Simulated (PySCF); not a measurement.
ethylene glycol (C2H6O2), singlet, geometry from GFN2-xTB.

The PySCF input:
```python
from pyscf import gto, scf, dft
from pyscf.prop import polarizability

mol = gto.M(
    atom='''
O     1.384809   -0.517034    0.019250
C     0.635935    0.662577   -0.204111
C    -0.809625    0.239536   -0.469119
O    -1.376895   -0.389674    0.648036
H     2.300861   -0.283917    0.196144
H     0.670049    1.312065    0.680837
H     1.022253    1.215379   -1.070379
H    -1.422416    1.117698   -0.681426
H    -0.824646   -0.431236   -1.339736
H    -0.767273   -1.089004    0.915651
''',
    basis='6-31g*',
    charge=0,
    spin=0,
    verbose=3,
)

mf = dft.RKS(mol)
mf.xc = 'pbe'
mf.kernel()
alpha = mf.Polarizability().polarizability()[2, 2]
print('alpha_zz =', alpha)
```

Question: What polarisability along z does PBE/6-31G*, polarisability (PySCF) give?

Answer: 28.0 bohr³

Question: What HOMO energy does PBE/6-31G*, polarisability give?

Answer: -5.52 eV

Question: What dipole moment does PBE/6-31G*, polarisability give?

Answer: 2.43 D

Question: What Mulliken (on the basis functions themselves) charges in atom order does PBE/6-31G*, polarisability give?

Answer: O1 -0.61, C2 -0.10, C3 -0.07, O4 -0.60, H5 0.40, H6 0.14, H7 0.13, H8 0.16, H9 0.14, H10 0.40

Question: What total energy does PBE/6-31G*, polarisability give?

Answer: -229.960511 Ha
